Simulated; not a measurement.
Reaction (redistribution): `F[SiH2]O[SiH2]Cl` + `NC[SiH](Cl)Cl` → `F[SiH2][SiH](Cl)Cl` + `NCO[SiH2]Cl`

Computed with an electronic-structure code on PBE0-D4/def2-TZVP structures; ΔE is electronic, products minus reactants. CBS: MP2 limit from def2 TZ/QZ plus the TZ coupled-cluster correction, frozen cores. DFT in def2-TZVPP. Each species was taken in one conformer, which may not be the lowest.

```json
{"level": "PBE", "ΔE (kJ/mol)": "163.0"}
{"level": "PBE0", "ΔE (kJ/mol)": "174.3"}
```

(1) What does CCSD(T)/CBS give? (An estimate is asked.)

Largest T1 diagnostic among the species: 0.011.

Results:

(1) Computed: +196.1 kJ/mol. The listed levels differ from it by -33.1, -21.8 kJ/mol.

From PBE to PBE0 (25 % exact exchange), in def2-TZVPP and without D4, ΔE moves by +11.3 kJ/mol. The D4 term adds +4.3 kJ/mol with B3LYP and +2.2 kJ/mol with PBE0; it sums over pairs of atoms, weighted by their polarisabilities, and B3LYP, whose exchange is more repulsive, gets the larger term.

CCSD(T)/CBS has its own doubt, a few kJ/mol and more with outer-core shells, so smaller differences from it don't rank the levels.

B3LYP here is the variant with VWN-RPA as its local correlation; programs differ in this.

Wall-clock times of runs on species here (8 to 11 atoms): PBE0-D4/def2-TZVPP single point (4 runs), 2.6 to 5 s each; CCSD(T)/def2-TZVPP single point (4 runs), 59 s to 3.6 min each. They ran on 4 threads of various Arm Neoverse and Intel Xeon processors. The hosts were shared with other jobs. The program was a development build.
